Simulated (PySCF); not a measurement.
Gas-phase reaction: 2 Si(OH)3OCH3 + C4H6 (butadiene) ⇌ 2 CH3Si(OH)3 + 2 H + 2 CH2CO (ketene)

Method: PySCF energies plus ideal-gas RRHO corrections (1 bar). † marks an energy on the PBE0/def2-TZVP geometry and frequencies; other levels use their own. MP2 freezes the core. Open shells (unrestricted): H (multiplicity 2); the rest are closed-shell singlets. Si(OH)3OCH3, CH3Si(OH)3: computed as isolated molecules; such fragments, hydroxides, amides, oligomers or adducts are transient or little studied in the gas. MP2 isn't extrapolated to the basis-set limit.

PBE0/def2-SVP† gives ΔH°(298 K) = 655 kJ.

### Question
What do PBE0/def2-TZVP, PBE/def2-SVP, MP2/def2-SVP† give?

### Answer
PBE0/def2-TZVP: 668 kJ; PBE/def2-SVP: 616 kJ; MP2/def2-SVP†: 633 kJ. For scale, ΔH°(298 K) is 655 kJ at this level, 689 kJ at ωB97M-V/def2-TZVP†, and runs from 600 to 870 kJ over the 18 levels computed.
